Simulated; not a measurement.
# Reading a saddle point

A first-order saddle point of CH4BClO, closed shell, PBE0-D4/def2-TZVP, with one imaginary mode of 819i cm⁻¹:

```xyz
8
angstrom
B 0.1738 -0.1532 0.6428
H 1.4505 -0.4368 0.5177
O -0.6158 -1.1103 -0.0229
C -0.5378 0.0759 -0.7651
H 1.1287 0.2438 -0.1143
Cl -0.1083 0.6602 2.1938
H -1.3956 0.7429 -0.6963
H -0.0956 -0.0224 -1.7559
```

Computed with an electronic-structure code (basis: def2-TZVPP and def2-QZVPP); correlated methods freeze the cores. Extrapolation: Hartree–Fock as exp(−7.88 √X), correlation as X^−2.97.

(1) Which contacts change along the imaginary mode, and what lies on either side? (Judge from chemistry; the calculation decides.)

(2) Which side is lower, and how far does the saddle lie above each? (Judge from chemistry; the value comes from the calculation.)

T1 diagnostic: at most 0.015.

Results:

(1) The calculation gives: The step is CH₄BClO ([CH3][O][BH][Cl]) → CH₂BClO ([Cl][B]1[CH2][O]1) + H₂, with the molecules in contact on both sides. Shortening one way: B1–C4, H2–H5; lengthening the same way: B1–H2, C4–H5.
| pair | one side (Å) | saddle (Å) | other side (Å) |
| --- | --- | --- | --- |
| B1–C4 | 2.40 | 1.59 | 1.50 |
| H2–H5 | 2.33 | 0.98 | 0.75 |
| B1–H2 | 1.20 | 1.31 | 3.49 |
| C4–H5 | 1.09 | 1.80 | 3.66 |

(2) By the calculation: The side with B1–H2, C4–H5 short is lower by 2.022 eV; the saddle lies 3.080 eV above it and 1.058 eV above the other (CCSD(T) at an estimated basis limit (MP2 extrapolated from triple and quadruple zeta, plus CCSD(T) − MP2 in triple zeta); electronic energies).

Labels in which every atom is bracketed show which atoms are joined, not bond orders.

For scale, one of the runs: CCSD(T)/def2-TZVPP, 191 basis functions, launched by `dft run in.yaml --threads 2 --pin off --events-out ev --progress --plain --max-ram 4352MiB`. Hardware: 2 CPU threads of an Arm Neoverse V2, shared host. Wall time 46 s; peak host memory 2.1 GiB.
